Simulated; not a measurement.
The numbers below are computed, except where a source is named.
Neutral nobelium inside a hard spherical wall (all orbitals vanish at R), configuration held at [Rn] 5f14 7s2 and not refilled when levels cross. Code: a radial shooting solver on a logarithmic mesh with Libxc functionals. Model: scalar-relativistic Kohn-Sham, LDA (Slater exchange, VWN5 correlation), spin-polarised, spherical densities, finite nucleus; Fermi nuclear charge, rms radius 5.9 fm (estimated from 0.836 A^(1/3) + 0.57 fm). Eigenvalues in eV for spin up, with the zero of energy where the potential of the charges vanishes at infinity; a dash marks a level that is unbound or too diffuse for the functional's potential to be trusted. A positive occupied level is held by the wall or, in an anion where self-interaction has pushed it up, behind a barrier. The pressure on the wall is -dE/dV.

R (bohr)  E (hartree)  kinetic (hartree)    e(6s)    e(6p)   e(5f)   e(7s)  e(7p, empty)  e(6d, empty)  pressure (GPa)
free      -36524.3053          45117.352  -63.970  -25.904  -5.998  -4.330        -0.847        -0.426               0
20        -36524.3053          45117.352  -63.970  -25.904  -5.998  -4.330        -0.846        -0.425        < 0.0001
12        -36524.3052          45117.354  -63.956  -25.889  -5.984  -4.319        -0.730        -0.376         0.00244
8         -36524.2958          45117.435  -63.547  -25.487  -5.581  -3.940         0.402         0.185           0.357
7         -36524.2789          45117.546  -63.106  -25.057  -5.145  -3.455         1.507         0.738            1.28
6         -36524.2320          45117.807  -62.287  -24.270  -4.334  -2.369         3.738         1.797            4.90
3.5       -36522.9358          45123.742  -53.883  -16.398   4.474  16.219        34.522        14.173             383
2         -36502.0674          45206.231   -3.577   43.986  59.385  177.74        239.95        101.88           30700

Run times: 8 timed runs behind this needed 0.4 to 0.54 s of wall time each (median 0.46 s), on one thread (processor not recorded).
